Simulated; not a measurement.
Eu III, configuration [Xe] 4f6.5 6s0.5 (fractional occupations, a model configuration). All-electron calculation, scalar-relativistic Kohn-Sham, SCAN, spin-unpolarised, spherical densities, finite nucleus; meta-GGA in the generalised Kohn-Sham scheme; Fermi nuclear charge, rms radius 5.1115 fm. Program: a radial shooting solver on a logarithmic mesh with Libxc functionals.

Unscreened Slater integrals over Kohn-Sham orbitals (eV).

\begin{tabular}{lr}
integral & value \\ \hline
F0(6s,6s) & 6.9829 \\
F0(6s,4f) & 9.0456 \\
G3(6s,4f) & 0.39976 \\
F0(6s,5p) & 8.5880 \\
G1(6s,5p) & 0.72139 \\
F0(6s,5s) & 8.7382 \\
G0(6s,5s) & 0.40571 \\
F0(4f,4f) & 27.875 \\
F2(4f,4f) & 12.937 \\
F4(4f,4f) & 8.0563 \\
F6(4f,4f) & 5.7790 \\
F0(4f,5p) & 18.296 \\
F2(4f,5p) & 6.5147 \\
G2(4f,5p) & 3.6326 \\
G4(4f,5p) & 2.7542 \\
F0(4f,5s) & 20.488 \\
G3(4f,5s) & 4.1316 \\
F0(5p,5p) & 15.429 \\
F2(5p,5p) & 8.3170 \\
F0(5p,5s) & 16.499 \\
G1(5p,5s) & 11.040 \\
F0(5s,5s) & 17.897 \\
\end{tabular}

Derived for the open shells (J is the average intra-shell exchange parameter used in DFT+U). 4f: F4/F2 = 0.623, F6/F2 = 0.447, J = (286 F2 + 195 F4 + 250 F6)/6435 = 1.044 eV.

Run time: the run behind this needed 0.28 s of wall time on one thread (processor not recorded).
